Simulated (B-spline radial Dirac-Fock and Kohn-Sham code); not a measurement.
**Binding energies of Th⁵⁴⁺ at several levels of theory**

System: Th⁵⁴⁺, configuration [Ar] 3d10 4s2 4p6.

The density-functional columns are spherical, spin-unpolarised Dirac-Kohn-Sham results without Breit or QED terms: −ε is minus the orbital energy of the initial state and ΔSCF the difference of two total energies. The reference in the last column comes from relaxed Dirac-Fock hole states (ΔSCF) with Breit and QED corrections and a finite nucleus. All numbers are from a radial atomic solver, in eV; a selection of levels is shown. For the 1s level of heavy atoms much of the gap between ΔSCF and the reference is the Breit and QED part, -684.8 eV here; for other levels the error of the functional can be larger.

```
     level    LDA −ε  LDA ΔSCF  Dirac-Fock
    K (1s)  112546.1  113327.7    112649.2
   L1 (2s)   23255.5   23434.7     23469.6
L2 (2p1/2)   22546.3   22770.1     22691.4
L3 (2p3/2)   19111.7   19295.2     19292.1
   M1 (3s)    7917.6    7991.5      8051.9
M2 (3p1/2)    7601.0    7679.6      7710.3
M3 (3p3/2)    6787.2    6857.9      6895.0
M4 (3d3/2)    6289.1    6370.7      6365.9
M5 (3d5/2)    6119.8    6198.8      6199.4
   N1 (4s)    3758.2    3796.6      3808.0
N2 (4p1/2)    3617.7    3656.8      3644.7
N3 (4p3/2)    3344.5    3380.6      3375.0
```

For the outermost level NIST gives 3375 ± 5 eV (theoretical); the differences from it are LDA −ε -30.48, LDA ΔSCF +5.65, Dirac-Fock +0.05 eV.

Values without a named source are computed, but for edge energies of neutral atoms, which are taken from tables.
